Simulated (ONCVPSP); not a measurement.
## Pseudopotential generation for uranium (U): ONCV, PBE, scalar-relativistic.

ONCVPSP 4.0.1 was run on this input:

```
# ATOM AND REFERENCE CONFIGURATION
# atsym  z   nc   nv     iexc    psfile
  U 92.00   14    5        4      upf
#
#   n    l    f
    1    0    2.00
    2    0    2.00
    2    1    6.00
    3    0    2.00
    3    1    6.00
    3    2   10.00
    4    0    2.00
    4    1    6.00
    4    2   10.00
    4    3   14.00
    5    0    2.00
    5    1    6.00
    5    2   10.00
    6    0    2.00
    5    3    3.00
    6    1    6.00
    6    2    1.00
    7    0    1.00
    7    1    1.00
#
# PSEUDOPOTENTIAL AND OPTIMIZATION
# lmax
    3
#
#   l,   rc,      ep,       ncon, nbas, qcut
    0    3.75    0.00    4    7    1.70
    1    3.20    0.00    4    8    5.20
    2    3.15    0.00    3    6    3.10
    3    1.75    0.00    4    9   10.60
#
# LOCAL POTENTIAL
# lloc, lpopt,  rc(5),   dvloc0
    4    5    1.60    1.00
#
# VANDERBILT-KLEINMAN-BYLANDER PROJECTORs
# l, nproj, debl
    0    2    2.90
    1    2    3.70
    2    2    0.90
    3    2    3.20
#
# MODEL CORE CHARGE
# icmod, fcfact, rcfact
    1    0.50    0.00
#
# LOG DERIVATIVE ANALYSIS
# epsh1, epsh2, depsh
   -2.00    5.00    0.02
#
# OUTPUT GRID
# rlmax, drl
    6.00    0.01
#
# TEST CONFIGURATIONS
# ncnf
    4
# nvcnf
#   n    l    f
    5
    5    3    3.00
    6    1    6.00
    6    2    1.00
    7    0    2.00
    7    1    0.00
#
    5
    5    3    3.00
    6    1    6.00
    6    2    1.00
    7    0    1.00
    7    1    0.00
#
    5
    5    3    3.00
    6    1    6.00
    6    2    1.00
    7    0    0.00
    7    1    0.00
#
    5
    5    3    3.00
    6    1    6.00
    6    2    1.00
    7    0    1.50
    7    1    0.00
#
```

Command:

```bash
oncvpsp.x < U.dat > U.out
```

Resulting log (shortened: citation, most of the input echo, consistency checks and plot data are left out):

```
ONCVPSP  (Optimized Norm-Conservinng Vanderbilt PSeudopotential)
scalar-relativistic version 4.0.1

#   n    l    f        energy (Ha)
    1    0    2.00    -4.2670487E+03
    2    0    2.00    -7.9786291E+02
    2    1    6.00    -6.6236818E+02
    3    0    2.00    -2.0148349E+02
    3    1    6.00    -1.6389202E+02
    3    2   10.00    -1.3140477E+02
    4    0    2.00    -5.1384817E+01
    4    1    6.00    -3.9112660E+01
    4    2   10.00    -2.6800373E+01
    4    3   14.00    -1.3750102E+01
    5    0    2.00    -1.1453727E+01
    5    1    6.00    -7.6658743E+00
    5    2   10.00    -3.6882226E+00
    6    0    2.00    -1.8106015E+00
    5    3    3.00    -1.7322387E-01
    6    1    6.00    -9.0531427E-01
    6    2    1.00    -1.2473262E-01
    7    0    1.00    -1.8674300E-01
    7    1    1.00    -6.5885674E-02

Reference configufation results
  iterations    28
  all-electron total energy (Ha)   -2.79789442D+04

Begin loop to  construct optimized pseudo wave functions
and semi-local pseudopoentials for all angular momenta

   Wellstate for l =  0  n = 11
     eigenvalue =   2.7133
     asymptotic potential =   3.2133
     half-point radius =  6.6312

Calculating optimized projector #   1

 for l=   0

    Fraction of norm inside rc  0.480687
    Optimizing pswf for qcut=   1.70 a_B^-1,  ecut=   1.45 Ha
    Residual kinetic energy error=  2.43D-03 Ha

    Energy error per electron        Cutoff
         Ha          eV             Ha
         0.01000     0.27211        0.93
         0.00100     0.02721        2.32
         0.00010     0.00272        7.28
         0.00001     0.00027        9.06

Calculating optimized projector #   2

 for l=   0

    Fraction of norm inside rc  0.167306
    Optimizing pswf for qcut=   1.70 a_B^-1,  ecut=   1.45 Ha
    Residual kinetic energy error=  7.30D-01 Ha

    Energy error per electron        Cutoff
         Ha          eV             Ha
         0.01000     0.27211        9.74
         0.00100     0.02721       12.26
         0.00010     0.00272       14.70
         0.00001     0.00027       19.97

Calculating optimized projector #   1

 for l=   1

    Fraction of norm inside rc  0.972930
    Optimizing pswf for qcut=   5.19 a_B^-1,  ecut=  13.49 Ha
    Residual kinetic energy error=  3.78D-09 Ha

    Energy error per electron        Cutoff
         Ha          eV             Ha
         0.01000     0.27211        3.77
         0.00100     0.02721        5.00
         0.00010     0.00272        6.16
         0.00001     0.00027        6.96

Calculating optimized projector #   2

 for l=   1

    Fraction of norm inside rc  0.067343
    Optimizing pswf for qcut=   5.19 a_B^-1,  ecut=  13.49 Ha
    Residual kinetic energy error=  3.85D-09 Ha

    Energy error per electron        Cutoff
         Ha          eV             Ha
         0.01000     0.27211        2.50
         0.00100     0.02721        3.79
         0.00010     0.00272        5.09
         0.00001     0.00027        8.27

   Wellstate for l =  2  n =  8
     eigenvalue =   0.7753
     asymptotic potential =   1.2753
     half-point radius =  7.1069

Calculating optimized projector #   1

 for l=   2

    Fraction of norm inside rc  0.587278
    Optimizing pswf for qcut=   3.10 a_B^-1,  ecut=   4.80 Ha
    Residual kinetic energy error=  2.99D-04 Ha

    Energy error per electron        Cutoff
         Ha          eV             Ha
         0.01000     0.27211        3.20
         0.00100     0.02721        4.24
         0.00010     0.00272        7.03
         0.00001     0.00027       14.50

Calculating optimized projector #   2

 for l=   2

    Fraction of norm inside rc  0.141555
    Optimizing pswf for qcut=   3.10 a_B^-1,  ecut=   4.80 Ha
    Residual kinetic energy error=  1.20D-03 Ha

    Energy error per electron        Cutoff
         Ha          eV             Ha
         0.01000     0.27211        3.64
         0.00100     0.02721        4.96
         0.00010     0.00272        7.97
         0.00001     0.00027       13.71

   Wellstate for l =  3  n =  7
     eigenvalue =   3.0268
     asymptotic potential =   3.5268
     half-point radius =  3.2061

Calculating optimized projector #   1

 for l=   3

    Fraction of norm inside rc  0.729316
    Optimizing pswf for qcut=  10.59 a_B^-1,  ecut=  56.09 Ha
    Residual kinetic energy error=  1.27D-07 Ha

    Energy error per electron        Cutoff
         Ha          eV             Ha
         0.01000     0.27211       33.20
         0.00100     0.02721       39.96
         0.00010     0.00272       45.34
         0.00001     0.00027       49.57

Calculating optimized projector #   2

 for l=   3

    Fraction of norm inside rc  0.148927
    Optimizing pswf for qcut=  10.59 a_B^-1,  ecut=  56.09 Ha
    Residual kinetic energy error=  1.50D-06 Ha

    Energy error per electron        Cutoff
         Ha          eV             Ha
         0.01000     0.27211       35.42
         0.00100     0.02721       42.68
         0.00010     0.00272       48.26
         0.00001     0.00027       52.59

Construct Vanderbilt / Kleinmman-Bylander projectors

B matrix Hermiticity error, ll=   0
   1   2   -7.9906E-05

  Orthonormal projector coefficients  7.8715E+00  1.1036E+00

B matrix Hermiticity error, ll=   1
   1   2    4.2774E-05

  Orthonormal projector coefficients  4.3192E+00  5.2478E-01

B matrix Hermiticity error, ll=   2
   1   2   -4.5764E-05

  Orthonormal projector coefficients  5.9623E+00  1.0910E+00

B matrix Hermiticity error, ll=   3
   1   2   -4.9461E-04

  Orthonormal projector coefficients -6.7816E+00 -1.8622E+00

Model core correction analysis
  based on d2Exc/dn_idn_j

d2excae - all-electron derivatives

   -1.501148D-02   -1.302386D-02   -5.727791D-03   -2.690344D-03
   -6.882561D-04
   -1.301271D-02   -2.035461D-02   -1.036821D-02   -3.279453D-03
   -7.561562D-04
   -5.828747D-03   -1.056079D-02   -1.448696D-02   -1.006111D-02
   -1.544710D-03
   -2.938955D-03   -3.656740D-03   -1.095592D-02   -1.107180D-02
   -2.069703D-03
   -9.090303D-04   -1.027455D-03   -2.934939D-03   -3.537594D-03
   -8.605575D-04

d2excps - pseudofunction derivatives with no core correction

   -3.514158D-02   -2.361675D-02   -7.142068D-03   -2.731316D-03
   -1.365370D-03
   -2.360687D-02   -2.390772D-02   -1.126086D-02   -4.104876D-03
   -9.724619D-04
   -7.243982D-03   -1.145515D-02   -1.554701D-02   -1.095622D-02
   -1.599426D-03
   -2.982207D-03   -4.485678D-03   -1.185985D-02   -1.134082D-02
   -2.119839D-03
   -1.588371D-03   -1.246378D-03   -3.003424D-03   -3.602402D-03
   -9.051428D-04

rms 2nd derivative error    5.111197E-03

Polynomial model core charge

d2excps - pseudofunction derivatives with core correction

   -1.786404D-02   -1.504677D-02   -6.201811D-03   -2.522392D-03
   -7.973599D-04
   -1.503573D-02   -1.833127D-02   -1.025362D-02   -3.917932D-03
   -6.728158D-04
   -6.302708D-03   -1.044609D-02   -1.487288D-02   -1.062383D-02
   -1.541420D-03
   -2.770924D-03   -4.295192D-03   -1.151879D-02   -1.102728D-02
   -2.050682D-03
   -1.018094D-03   -9.440795D-04   -2.931754D-03   -3.518641D-03
   -8.565326D-04

rms 2nd derivative error    9.504950E-04

Pseudoatom total energy  -35.618291

Diagnostic tests using Vanderbilt-Kleinman-Bylander pseudopotentials
  1 or more projectors used as specified by nproj input data

   l    rcore       rmatch      e in        delta e   norm test  slope test

   0   3.7622083   3.8764371  -0.1867430  -0.0000002   1.0000095   1.0000137
   0   3.7622083   3.8764371   2.7132570   0.0000011   0.9997932   0.9997932

   1   3.2010861   3.2982780  -0.9053143   0.0000002   1.0000934   1.0000900
   1   3.2010861   3.2982780  -0.0658857   0.0000004   1.0000135   1.0000112

   2   3.1630160   3.2590521  -0.1247326  -0.0000121   1.0000168   0.9998972
   2   3.1630160   3.2590521   0.7752674   0.0000248   1.0001472   1.0001472

   3   1.7599458   1.8133815  -0.1732239   0.0000022   1.0001402   1.0001310
   3   1.7599458   1.8133815   3.0267761   0.0001068   1.0002710   1.0002710

 Testing for bound ghosts
   n   l    E NL Schr. Eq   E Basis Diag.   E Cutoff

       0                       -2.181552     13.22  WARNING - GHOST(-)
   1   0       -0.186743       -0.186552     13.22

   2   1       -0.905314       -0.905312     29.81
   3   1       -0.065885       -0.053456     29.81

   3   2       -0.124745       -0.124033     18.38

   4   3       -0.173222       -0.171330    159.37

 Testing for highly-localized positive-energy ghosts
       l    <radius>/rc     E Basis Diag.   E Cutoff

       0        0.305524        2.577084     13.22  WARNING - GHOST(+)

       2        0.415505        7.554413     18.38  WARNING - GHOST(+)

Test configuration 0

   n   l     f        eae           eps        diff
   1   0  2.0000-4267.04869608
   2   0  2.0000 -797.86291075
   2   1  6.0000 -662.36817845
   3   0  2.0000 -201.48348977
   3   1  6.0000 -163.89201841
   3   2 10.0000 -131.40477254
   4   0  2.0000  -51.38481711
   4   1  6.0000  -39.11265979
   4   2 10.0000  -26.80037323
   4   3 14.0000  -13.75010226
   5   0  2.0000  -11.45372653
   5   1  6.0000   -7.66587431
   5   2 10.0000   -3.68822258
   6   0  2.0000   -1.81060149
   5   3  3.0000   -0.17322387   -0.17322162    2.25D-06
   6   1  6.0000   -0.90531427   -0.90531407    2.00D-07
   6   2  1.0000   -0.12473262   -0.12474476   -1.21D-05
   7   0  1.0000   -0.18674300   -0.18674323   -2.34D-07
   7   1  1.0000   -0.06588567   -0.06588523    4.46D-07

    Total energies and differences
      AE_ref= -2.79789442D+04  AE_tst= -2.79789442D+04  dif=  0.00D+00
      PS_ref= -3.56182908D+01  PS_tst= -3.56182908D+01  dif=  1.78D-13
      PSP excitation error= -1.78D-13

Test configuration 1

   n   l     f        eae           eps        diff
   1   0  2.0000-4266.99739060
   2   0  2.0000 -797.81210092
   2   1  6.0000 -662.31737987
   3   0  2.0000 -201.43285150
   3   1  6.0000 -163.84138161
   3   2 10.0000 -131.35414117
   4   0  2.0000  -51.33406810
   4   1  6.0000  -39.06190904
   4   2 10.0000  -26.74963220
   4   3 14.0000  -13.69938642
   5   0  2.0000  -11.40296255
   5   1  6.0000   -7.61509105
   5   2 10.0000   -3.63739644
   6   0  2.0000   -1.75877753
   5   3  3.0000   -0.12281280   -0.12590047   -3.09D-03
   6   1  6.0000   -0.85401921   -0.85601510   -2.00D-03
   6   2  1.0000   -0.08546533   -0.08557089   -1.06D-04
   7   0  2.0000   -0.15559177   -0.15536542    2.26D-04

    Total energies and differences
      AE_ref= -2.79789442D+04  AE_tst= -2.79790613D+04  dif= -1.17D-01
      PS_ref= -3.56182908D+01  PS_tst= -3.57352404D+01  dif= -1.17D-01
      PSP excitation error= -1.46D-04

Test configuration 2

   n   l     f        eae           eps        diff
   1   0  2.0000-4267.22104313
   2   0  2.0000 -798.03478132
   2   1  6.0000 -662.54008018
   3   0  2.0000 -201.65515105
   3   1  6.0000 -164.06368288
   3   2 10.0000 -131.57642469
   4   0  2.0000  -51.55645930
   4   1  6.0000  -39.28430099
   4   2 10.0000  -26.97200460
   4   3 14.0000  -13.92171809
   5   0  2.0000  -11.62527633
   5   1  6.0000   -7.83744214
   5   2 10.0000   -3.85978547
   6   0  2.0000   -1.98209116
   5   3  3.0000   -0.34461621   -0.34529265   -6.76D-04
   6   1  6.0000   -1.07717929   -1.07746715   -2.88D-04
   6   2  1.0000   -0.28935521   -0.28925435    1.01D-04
   7   0  1.0000   -0.34140755   -0.34129308    1.14D-04

    Total energies and differences
      AE_ref= -2.79789442D+04  AE_tst= -2.79788149D+04  dif=  1.29D-01
      PS_ref= -3.56182908D+01  PS_tst= -3.54888498D+01  dif=  1.29D-01
      PSP excitation error= -8.12D-05

Test configuration 3

   n   l     f        eae           eps        diff
   1   0  2.0000-4267.48099150
   2   0  2.0000 -798.29341720
   2   1  6.0000 -662.79873955
   3   0  2.0000 -201.91315867
   3   1  6.0000 -164.32168918
   3   2 10.0000 -131.83442462
   4   0  2.0000  -51.81452513
   4   1  6.0000  -39.54235726
   4   2 10.0000  -27.23002865
   4   3 14.0000  -14.17967858
   5   0  2.0000  -11.88304480
   5   1  6.0000   -8.09520317
   5   2 10.0000   -4.11751043
   6   0  2.0000   -2.24016461
   5   3  3.0000   -0.60026365   -0.59772556    2.54D-03
   6   1  6.0000   -1.33317638   -1.33160967    1.57D-03
   6   2  1.0000   -0.52111479   -0.52114795   -3.32D-05

    Total energies and differences
      AE_ref= -2.79789442D+04  AE_tst= -2.79783721D+04  dif=  5.72D-01
      PS_ref= -3.56182908D+01  PS_tst= -3.50456346D+01  dif=  5.73D-01
      PSP excitation error= -5.42D-04

Test configuration 4

   n   l     f        eae           eps        diff
   1   0  2.0000-4267.10413384
   2   0  2.0000 -797.91840131
   2   1  6.0000 -662.42368946
   3   0  2.0000 -201.53899507
   3   1  6.0000 -163.94752636
   3   2 10.0000 -131.46027551
   4   0  2.0000  -51.44025996
   4   1  6.0000  -39.16810220
   4   2 10.0000  -26.85581700
   4   3 14.0000  -13.80555405
   5   0  2.0000  -11.50913868
   5   1  6.0000   -7.72128894
   5   2 10.0000   -3.74361738
   6   0  2.0000   -1.86548654
   5   3  3.0000   -0.22890005   -0.23091642   -2.02D-03
   6   1  6.0000   -0.96083923   -0.96204053   -1.20D-03
   6   2  1.0000   -0.18342376   -0.18341121    1.25D-05
   7   0  1.5000   -0.24565491   -0.24543044    2.24D-04

    Total energies and differences
      AE_ref= -2.79789442D+04  AE_tst= -2.79789614D+04  dif= -1.71D-02
      PS_ref= -3.56182908D+01  PS_tst= -3.56353102D+01  dif= -1.70D-02
      PSP excitation error= -9.19D-05
```

Note: ghosts flagged at negative energy: s at -59.4 eV; GHOST(+) flagged for s at 70.1 eV, d at 205.6 eV. A true bound ghost makes a file unfit for plane-wave use.

The run took about 11 s on one core of a shared server CPU.
